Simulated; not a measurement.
Results of a calculation; reference values are marked as such.
Charge is removed step by step from the 6d level of neutral moscovium, starting from [Rn] 5f14 6d10 7s2 7p3. Level of theory: scalar-relativistic Kohn-Sham, r2SCAN, spin-unpolarised, spherical densities, finite nucleus; meta-GGA in the generalised Kohn-Sham scheme; Fermi nuclear charge, rms radius 6.1 fm (estimated from 0.836 A^(1/3) + 0.57 fm) (a radial shooting solver on a logarithmic mesh with Libxc functionals).

| removed (e) | E - E(0) (eV) | eigenvalue (eV) | E minus straight line (eV) |
|---|---|---|---|
| 0 | 0.000 | -22.454 | 0.000 |
| 0.1 | 2.296 | -23.492 | -0.493 |
| 0.2 | 4.697 | -24.552 | -0.881 |
| 0.3 | 7.205 | -25.631 | -1.163 |
| 0.4 | 9.822 | -26.727 | -1.336 |
| 0.5 | 12.549 | -27.840 | -1.398 |
| 0.6 | 15.388 | -28.969 | -1.348 |
| 0.7 | 18.341 | -30.113 | -1.185 |
| 0.8 | 21.408 | -31.271 | -0.907 |
| 0.9 | 24.592 | -32.442 | -0.512 |
| 1 | 27.894 | -33.626 | 0.000 |

Removing the whole electron costs 27.894 eV by Delta-SCF, against 22.454 eV from minus the eigenvalue at the starting occupation. Slater's transition state (half an electron removed) gives 27.840 eV. Integrating minus the eigenvalue over the occupation (Janak's theorem) gives 27.906 eV. In this scalar-relativistic scheme the density is built from large components alone, so the theorem holds only approximately. The mean slope of the eigenvalue, de/dn, is 11.2 eV per electron.

Time and hardware: 11 timed runs behind this took 0.17 s of wall time each, on one thread (processor not recorded).
